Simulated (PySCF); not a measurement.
Calculated properties of Cu(SMe2)Me, `[CH3][Cu]<-[S](C)C`

Cu(SMe2)Me, C3H9CuS (singlet state).
Cartesian coordinates in Å at the PBE0-D3(BJ)/def2-SVP level; atoms count from 1:
```xyz
14
C3H9CuS angstrom
Cu    -0.352    0.675   -1.044
S     -0.315    0.589    1.205
C      1.425    0.259    1.568
C     -1.041   -1.028    1.560
H      1.804   -0.570    0.954
H      1.549    0.036    2.637
H      1.981    1.173    1.321
H     -0.582   -1.810    0.939
H     -0.926   -1.265    2.627
H     -2.109   -0.957    1.317
C     -0.360    0.706   -2.956
H     -1.390    0.732   -3.353
H      0.135   -0.181   -3.387
H      0.163    1.597   -3.347
```

**PBE0-D3(BJ)/def2-SVP geometry optimisation, gas phase (PySCF)**

```yaml
Rotational_constants_A_B_C: 5.692, 1.380, 1.233 GHz
```

From wB97X-D/def2-SVPD ground state and vertical TDDFT (core frozen in the response) (PySCF):

```yaml
Dipole_moment: 6.10 D
HOMO_energy: -7.40 eV
LUMO_energy: 1.31 eV
HOMO–LUMO_gap: 8.71 eV
Lowest_singlet_excitation: 4.55 eV (273 nm, f = 0.055)
Strongest_line_among_the_15_lowest_singlet_transitions: S2 at 4.92 eV (252 nm, f = 0.064)
Lowest_triplet_excitation_Tamm–Dancoff: 4.33 eV
Static_isotropic_polarisability: 87.3 au
Electronic_spatial_extent_⟨r²⟩_about_the_centre_of_nuclear_charge: 1022 bohr²
```

B3LYP/pcSseg-1 (pcSseg-2 on Cu) ground state and GIAO shieldings, non-relativistic (PySCF):

```yaml
13C_chemical_shifts_computed_TMS_as_zero_by_class: 23.5 (C3/C4), -18.2 (C11) ppm
1H_chemical_shifts_computed_TMS_as_zero_by_class: 2.14 (H5/H6/H7/H8/H9/H10), -0.70 (H12/H13/H14) ppm
```

Monoisotopic mass from the formula: 139.9721 u.

The polarisability is 12.94 Å³ as a volume (1 au = 0.148185 Å³), or 1.21 au for each of the 72 electrons. With B = h/(8π²I), that is 505.379 GHz u Å² over I, the principal moments of inertia are 88.8, 366.1 and 409.9 u Å² (most abundant isotopes). No computed singlet falls in the visible range (750 to 380 nm, 1.65 to 3.26 eV); S1 lies 1.29 eV above its blue end. The vertical singlet–triplet gap S1 − T1 is 0.22 eV (TDDFT singlet less Tamm–Dancoff triplet; S1: HOMO→LUMO, weight 0.87; T1: HOMO→LUMO, weight 0.83). The principal polarisabilities are 73.5, 84.2 and 104.3 au; their mean is the isotropic value. In atomic units the dipole is 2.40 e·bohr (1 au = 2.5417 D).

 NMR classes are plain means over equivalent atoms (diastereotopic ones count apart unless rotation or inversion swaps them), as if these changed places fast; in this geometry the members of some classes differ.

Wall-clock times with 14 atoms in the input: B3LYP/pcSseg-1 Cu:pcSseg-2 NMR shielding, 23 s; TDDFT wB97X-D/def2-SVPD, 55 s; PBE0-D3(BJ)/def2-SVP geometry optimisation, 58 s. They ran on one thread of Arm Neoverse V2. This isn't a like-for-like benchmark. The hosts were shared, so the times are rough.
